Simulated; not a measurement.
Reactions of `[CH3][AlH][S]CF`.

Calculated with an electronic-structure code (gas phase, PBE0-D4/def2-TZVP geometries, no zero-point term in ΔE). CCSD(T)/CBS is the MP2 limit (def2-TZVPP, def2-QZVPP) plus CCSD(T) − MP2 in def2-TZVPP, frozen cores. This one scheme is used for every species. For Br outer-core shells are correlated without core-valence functions, which leaves a few kJ/mol of doubt a bond. Scalar relativity is left out up to krypton. Each species was taken in one conformer, which may not be the lowest. Close contacts that the SMILES don't draw, and that count in the energies: S···Al 2.56 Å in `[CH3][AlH][O]CS`; Al···F 2.00 Å in `FC[S][AlH2]`.

**Question.** Order these by ΔE at CCSD(T)/CBS, lowest first. (Estimate.)
A. `[CH3][AlH][S]CF` + H₂ → `[CH3][AlH][S]C` + H–F
B. `[CH3][AlH][S]CF` + `OCS` → `[CH3][AlH][O]CS` + `FCS`
C. `[CH3][AlH][S]CF` + H₂ → `FC[S][AlH2]` + CH₄
D. `[CH3][AlH][S]CF` + `OB(F)Br` → `COB(F)Br` + `FC[S][AlH2]`
E. `[CH3][AlH][S]CF` → `[CH]F` + `[CH3][AlH][SH]`
F. `[CH3][AlH][S]CF` + `[NH2][AlH2]` → `[CH3][AlH][NH][AlH2]` + `FCS`
G. `[CH3][AlH][S]CF` + `OBF` → `FBOCF` + `[CH3][AlH][SH]`

**Answer.** A (-105.0 kJ/mol), B (-49.1 kJ/mol), C (-30.3 kJ/mol), G (+8.4 kJ/mol), F (+17.0 kJ/mol), D (+89.6 kJ/mol), E (+349.1 kJ/mol).

Largest T1 diagnostic: 0.018, for `[CH]F`.

Wall times of runs on species here (2 to 12 atoms): PBE0-D4/def2-TZVPP single point (17 runs), 0.05 to 7.5 s each; PBE0-D4/def2-TZVP vibrational analysis (16 runs), 0.15 s to 4.1 min each. They ran on 2 to 4 threads of various AMD EPYC, Arm Neoverse and Intel Xeon processors (where recorded). Some hosts were shared, and the program was a development build.
